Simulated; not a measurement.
Reactions of AlH₆NOSi (`[NH2][AlH][SiH2]O`).

Computed with an electronic-structure code on PBE0-D4/def2-TZVP structures; ΔE is electronic, products minus reactants. CBS: MP2 limit from def2 TZ/QZ plus the TZ coupled-cluster correction, frozen cores. This one scheme is used for every species. DFT in def2-TZVPP. B3LYP here is the variant with VWN-RPA as its local correlation; programs differ in this. Elements past krypton have def2 core potentials. For Ga, Te outer-core shells are correlated without core-valence functions, which leaves a few kJ/mol of doubt a bond. Scalar relativity is left out up to krypton. Each species was taken in one conformer, which may not be the lowest. Close contacts that the SMILES don't draw, and that count in the energies: Cl···Al 2.70 Å in `[NH2][AlH][CH2]Cl`.

```
                                                                       reaction  HF/CBS(def2) (kJ/mol)  PBE0-D4 (kJ/mol)  B3LYP-D4 (kJ/mol)
     `[NH2][AlH][SiH2]O` + `O[SiH]1C=C1` → `O[SiH2]O[SiH]1C=C1` + `[NH2][AlH2]`                   -163              -118               -136
                  `[NH2][AlH][SiH2]O` + `CCl` → `[NH2][AlH][CH2]Cl` + `O[SiH3]`                     -9                 3                 -5
              `[NH2][AlH][SiH2]O` + `SC[TeH]` → `[NH2][AlH][SiH2][TeH]` + `OCS`                     53                36                 51
                       `[NH2][AlH][SiH2]O` + H₂O → `[NH2][AlH][OH]` + `O[SiH3]`                   -169              -128               -146
`[NH2][AlH][SiH2]O` + `[NH2][GaH][OH]` → `[NH2][GaH][O][SiH2]O` + `[NH2][AlH2]`                   -170              -131               -148
                     `[NH2][AlH][SiH2]O` + `OCO` → `OCO[SiH2]O` + `[NH2][AlH2]`                   -141              -105               -122
                     `[NH2][AlH][SiH2]O` + `BF` → `[NH2][AlH][BH]F` + `O[SiH3]`                     27                37                 34
             `[NH2][AlH][SiH2]O` + `OC(F)F` → `O[SiH2]C(O)(F)F` + `[NH2][AlH2]`                     16                27                 14
                     `[NH2][AlH][SiH2]O` + CH₃OH → `C[O][AlH][NH2]` + `O[SiH3]`                   -164              -125               -143
```

Give the CCSD(T)/CBS values in the same order. (An estimate is asked.)

The calculation gave: -136, -8, 53, -144, -147, -122, 32, 16, -142 kJ/mol.

Largest T1 diagnostic: 0.014, for `[NH2][GaH][OH]`.

Wall times of runs on species here (3 to 12 atoms): PBE0-D4/def2-TZVPP single point (22 runs), 0.2 to 5.5 s each on 2 to 4 threads; B3LYP-D4/def2-TZVPP single point (22 runs), 0.25 to 7.5 s each on 2 to 4 threads; PBE0-D4/def2-TZVP relaxation (22 runs), 0.8 to 95 s each on 2 to 4 threads; CCSD(T)/def2-TZVPP single point (22 runs), 0.3 s to 6 min each on 2 to 4 threads, plus one NVIDIA H100 GPU for one of the runs; PBE0-D4/def2-TZVP vibrational analysis (16 runs), 0.8 s to 2.6 min each on 2 to 4 threads. They ran on various AMD EPYC, Arm Neoverse and Intel Xeon processors (where recorded). Some hosts and some GPUs were shared, and the program was a development build.
